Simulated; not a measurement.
Computed with an electronic-structure code on PBE0-D4/def2-TZVP structures; ΔE is electronic, products minus reactants. CBS: MP2 limit from def2 TZ/QZ plus the TZ coupled-cluster correction, frozen cores. Functionals use def2-TZVPP. HSE06 is defined as in plane-wave codes. For Ga outer-core shells are correlated without core-valence functions, which leaves a few kJ/mol of doubt a bond. Scalar relativity is left out up to krypton. One conformer a species, not always the lowest.

Reaction (redistribution): `[F][Ga-]1([Cl])[O]C=CC=[O+]1` + `OB(S)Cl` → `[F][Ga]([SH])[Cl]` + `O[B-]1(Cl)OC=CC=[O+]1`

| level | ΔE (kJ/mol) | difference from CCSD(T)/CBS |
| --- | --- | --- |
| LDA (SPW92) | -3.7 | -22.8 |
| PBE-D4 | 12.6 | -6.5 |
| BLYP-D4 | 20.6 | 1.5 |
| B97M-V | 18.0 | -1.1 |
| PBE0-D4 | 14.1 | -5.0 |
| r2SCANh-D4 | 18.8 | -0.3 |
| HSE06-D4 | 13.8 | -5.3 |
| CAM-B3LYP-D4 | 19.5 | 0.4 |
| r2SCANh | 18.7 | -0.4 |
| HSE06 | 13.2 | -5.9 |
| BHLYP | 22.8 | 3.7 |
| LC-ωPBE | 17.1 | -2.0 |
| RPA@PBE/def2-TZVPP | 29.9 | 10.8 |
| CCSD(T)/def2-SVP | 34.9 | 15.8 |
| MP2/def2-QZVPP | 20.2 | 1.1 |
| SCS-MP2/def2-QZVPP | 25.8 | 6.7 |
| CCSD(T)/CBS | 19.1 | 0 |

Largest T1 diagnostic among the species: 0.017.

In def2-TZVPP, CCSD(T) changes the Hartree–Fock value by −11.6 kJ/mol (the triples alone add −1.4 kJ/mol) and MP2 changes it by −13.4 kJ/mol. At CCSD(T), def2-SVP lies +15.8 kJ/mol from the extrapolated value and def2-TZVPP +6.5 kJ/mol. Leaving LDA and LC-ωPBE aside and taking each functional with its dispersion term where it has one, the values, not all of them listed here, spread over 12.2 kJ/mol, from PBE-D4 to BHLYP-D4. LDA lies −15.8 kJ/mol from PBE without D4.

CCSD(T)/CBS has its own doubt, a few kJ/mol and more with outer-core shells, so smaller differences from it don't rank the levels.

Wall times of runs on species here (5 to 12 atoms): BLYP-D4/def2-TZVPP single point (4 runs), 1.7 to 10 s each on 2 to 8 threads, plus one NVIDIA H100 GPU for one of the runs; PBE0-D4/def2-TZVP vibrational analysis (4 runs), 72 s to 4.3 min each on 2 to 8 threads, plus one NVIDIA H100 GPU for one of the runs. They ran on AMD EPYC 7B13 or AMD EPYC 7R13 (where recorded). Some hosts and some GPUs were shared, so the times are rough. The program was a development build.
